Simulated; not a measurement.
Saddle point of CH6BCl2N, closed shell (CH₄BCl₂N ([CH3][NH][B]([Cl])[Cl]) + H₂ → BHCl₂ ([Cl][BH][Cl]) + CH₅N ([CH3][NH2]) (still joined by a long B–N bond); bonds formed: B1–H7, N2–H6; bonds broken: H6–H7; bonds weakened to dative contacts: B1–N2), PBE0-D4/def2-TZVP structure:

```
11
angstrom
B 0.1356 0.8917 0.7996
N 0.4003 -0.4419 0.0940
C -0.2072 -0.7733 -1.1814
Cl -0.6738 2.1921 -0.1409
Cl 1.4882 1.3685 1.8865
H -0.4859 -0.3138 1.1862
H -0.8610 0.4475 1.6823
H 1.3437 -0.7799 0.2145
H -0.0847 -1.8382 -1.3862
H -1.2759 -0.5555 -1.1479
H 0.2207 -0.1973 -2.0069
```

Energies are electronic, without zero-point energy. Barriers and step energies count from the start structure reached by relaxing down the imaginary mode; all methods use the PBE0-D4 structures, on which another method's saddle can fall below an end. Program: an electronic-structure code. Basis: def2-TZVPP, with def2-QZVPP for the basis limit. Cores are frozen in the correlated methods. B3LYP uses VWN-RPA correlation. Extrapolation: Hartree–Fock as exp(−7.88 √X), correlation as X^−2.97.

| method | barrier (kJ/mol) | step energy (kJ/mol) |
| --- | --- | --- |
| SPW92 | ? | -41.0 |
| PBE-D4 | 164.0 | -16.5 |
| BLYP-D4 | 190.2 | -1.6 |
| r2SCAN-D4 | 174.9 | -17.9 |
| B97M-V | ? | -12.3 |
| PBE0-D4 | 170.8 | -26.3 |
| B3LYP-D4 | 193.3 | -10.8 |
| r2SCAN0-D4 | ? | -25.7 |
| BHLYP-D4 | 203.4 | -20.5 |
| CAM-B3LYP-D4 | 191.2 | -18.3 |
| wB97X-V | 185.6 | -24.7 |
| wB97M-V | 186.7 | -21.1 |
| B2PLYP | 195.6 | -13.6 |
| PBE-QIDH | 179.2 | -30.6 |
| RPA on PBE | 194.5 | -18.8 |
| HF | 245.4 | -11.0 |
| MP2 | 187.4 | -22.5 |
| CCSD | 198.8 | -23.8 |
| CCSD(T) | 192.4 | -22.8 |

Task: Fill in the withheld barriers. (To be estimated.)

Result: Computed: SPW92 127.4; r2SCAN0-D4 178.8; B97M-V 186.2 kJ/mol. Each is the energy of the saddle less that of the start structure, by the same method.

For comparison, the barrier by CCSD(T) at an estimated basis limit (MP2 extrapolated from triple and quadruple zeta, plus CCSD(T) − MP2 in triple zeta) is 190.5 kJ/mol.

T1 diagnostic: at most 0.011.

Labels in which every atom is bracketed show which atoms are joined, not bond orders.

For scale, one of the runs: CCSD(T)/def2-TZVPP, 261 basis functions, launched by `dft run in.yaml --threads 8 --pin off --events-out ev --progress --plain --max-ram 19148MiB`. The run took 93 s on 8 CPU threads of an Arm Neoverse V1 (shared host), with 6.2 GiB of host memory at its peak.
